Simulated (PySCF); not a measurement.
Al2H8N2, neutral, multiplicity 1. Atoms are numbered in the order given.

```xyz
12

Al     0.0000     0.0000     1.4302
Al     0.0000     0.0000    -1.4302
N      0.0000     1.3637     0.0000
H      0.8173     1.9781     0.0000
H     -0.8173     1.9781     0.0000
H     -1.4002     0.0000     2.1826
H      1.4002     0.0000     2.1826
N      0.0000    -1.3637     0.0000
H      0.8173    -1.9781     0.0000
H     -0.8173    -1.9781     0.0000
H     -1.4002     0.0000    -2.1826
H      1.4002     0.0000    -2.1826
```

The structure is a stationary point at B3LYP-D3(BJ)/def2-SVP. The isomer is the one that the SMILES or the coordinates give; other isomers of the formula were not compared.

These are M06-2X/def2-TZVP in PySCF values and carry that method's errors.

Atomic charges (e):

```tsv
atom	meta-Löwdin	Löwdin
Al1	0.52	-0.04
Al2	0.52	-0.04
N3	-0.68	-0.11
H4	0.24	0.19
H5	0.24	0.19
H6	-0.17	-0.12
H7	-0.17	-0.12
N8	-0.68	-0.11
H9	0.24	0.19
H10	0.24	0.19
H11	-0.17	-0.12
H12	-0.17	-0.12
```
